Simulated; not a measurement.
Results of a calculation; reference values are marked as such.
Task: All-electron atom: the actinium ion Ac3+ in [Rn]. Level of theory: Dirac Kohn-Sham, XLYP, spin-unpolarised, spherical densities, point nucleus (a radial shooting solver on a logarithmic mesh with Libxc functionals).

Spin-orbit splittings of the eigenvalues, e(l+1/2) - e(l-1/2), with zeta = 2 splitting/(2l+1) and mean radii in bohr:

shell  occ.  splitting (eV)  zeta (eV)  <r> j=l-1/2  <r> j=l+1/2
2p        6            3253       2168      0.04832      0.05814
3p        6           742.7      495.1       0.1455       0.1632
3d       10           153.1      61.25       0.1410       0.1463
4p        6           190.3      126.8       0.3365       0.3724
4d       10           35.25      14.10       0.3710       0.3820
4f       14               ?          ?       0.3761       0.3817
5p        6           42.74      28.50       0.7477       0.8279
5d       10           6.184      2.474       0.9445       0.9740
5f        0          0.5127     0.1465        1.700        1.740
6p        6           7.046      4.697        1.779        1.992
6d        0          0.6388     0.2555        2.733        2.814

Estimate the 4f splitting.

Result: 8.877 eV (zeta = 2.536 eV).

Time and hardware: the run behind this took 0.24 s on one thread (processor not recorded).
